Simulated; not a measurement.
Ionisation ladder of einsteinium, from Es I to Es III. Each ion is in the ground configuration listed by NIST, and IE = E(next ion) - E(this ion). Method: non-relativistic Kohn-Sham, PBEsol, spin-polarised, spherical densities, point nucleus; open shells are filled with parallel spins first (spin-orbit coupling, left out, can overturn this in heavy ions); relativity is left out, which matters for an element this heavy; computed with a radial shooting solver on a logarithmic mesh with Libxc functionals.

| species | configuration | E (hartree) | IE, Delta-SCF (eV) | -e(HOMO) (eV) | HOMO | <r> HOMO (bohr) | IE, NIST (eV) | kind | error (eV) |
|---|---|---|---|---|---|---|---|---|---|
| Es I | [Rn] 5f11 7s2 | -30544.1003 | 5.286 | 3.302 | 7s down | 4.66 | 6.368 | exp. | -1.082 |
| Es II | [Rn] 5f11 7s1 | -30543.9061 | 10.427 | 8.173 | 7s up | 4.15 | 12.2 | semi-emp. | -1.773 |
| Es III | [Rn] 5f11 | -30543.5229 | 32.655 | 24.931 | 5f down | 1.06 | 22.7 | semi-emp. | +9.955 |

Reference values: NIST Atomic Spectra Database (exp. = measured, semi-emp. = semi-empirical, theory = theoretical value adopted there). The ionisation energy per charge of the ion left behind rises most, in proportion, at Es III ([Rn] 5f11), from 5.213 to 10.885 eV. Against the entries that are not theoretical the mean signed error is +4.1 % and the largest +43.9 %. Relativity is left out here, which matters for elements this heavy. Open shells are spherical and high-spin; term and fine-structure splittings are not resolved.

Run times: 4 timed runs behind this took 0.29 to 4.3 s of wall time each, on one thread (processor not recorded).
